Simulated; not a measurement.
Cost and result up the ladder for SiH2Me(NEt2) (C5H15NSi) (22 atoms). The state is a singlet with charge 0. Geometry: PBE-D4/def2-SVP.

Cartesian coordinates in Å:
```
C 0.262 -2.015 2.015
C -0.629 -0.212 -1.355
C -2.090 -0.410 -0.929
C 0.295 1.427 0.267
C 1.057 2.427 -0.609
N 0.295 0.065 -0.260
Si 1.169 -1.212 0.560
H 1.464 -2.271 -0.473
H 2.457 -0.621 1.080
H 0.898 -2.788 2.496
H -0.678 -2.501 1.682
H 0.003 -1.260 2.786
H -0.277 -1.121 -1.890
H -0.573 0.611 -2.105
H -2.193 -1.282 -0.251
H -2.483 0.478 -0.393
H -2.743 -0.582 -1.810
H -0.751 1.787 0.422
H 0.748 1.418 1.282
H 2.121 2.129 -0.705
H 0.630 2.483 -1.631
H 1.017 3.448 -0.177
```

The program on 4 threads of Intel Xeon 6975P-C on a shared host. Times are rough, and most runs start from the orbitals of an earlier one. ωB97X-V/def2-TZVP serves as the yardstick here, not as an exact answer. Differences are given only for rows in sets of like size (and for xTB, whose basis is part of the method), since another set adds its own error. Binding counts from free atoms at the same level (C triplet, N quartet, Si triplet, H doublet; other spins of the atoms weren't run), without zero-point energy or a counterpoise term.

Correlated methods freeze 11 core orbitals. Another isomer (singlet) lies 1.19 eV lower at PBE0-D4/def2-TZVP; other spin states weren't run for this one.

Correlated methods converge slowly with the basis.

```csv
level,functions,binding energy per atom (eV),difference from ωB97X-V/def2-TZVP (eV)
PBE0-D4/def2-TZVP,313,3.92,0.00
PBE-D4/def2-TZVP (with forces),313,3.97,0.04
PBE0-D4/def2-SVP,177,3.95,–
MP2/def2-TZVP,313,3.79,-0.13
HF/STO-3G,54,3.68,–
revPBE-D4/def2-TZVP,313,3.89,-0.03
r2SCAN-D4/def2-TZVP,313,3.91,-0.01
ωB97X-V/def2-TZVP,313,3.92,0.00
PBE-D4/def2-SVP,177,3.99,–
```

(1) Estimate how long each takes.

Results:

(1) HF/STO-3G 0.2 s; PBE-D4/def2-SVP 1.1 s; PBE0-D4/def2-SVP 1.6 s; revPBE-D4/def2-TZVP 2 s; PBE-D4/def2-TZVP (with forces) 2.6 s; r2SCAN-D4/def2-TZVP 3.5 s; PBE0-D4/def2-TZVP 4 s; MP2/def2-TZVP 4.2 s; ωB97X-V/def2-TZVP 8 s. On shared hardware such times vary by a factor of up to 3.
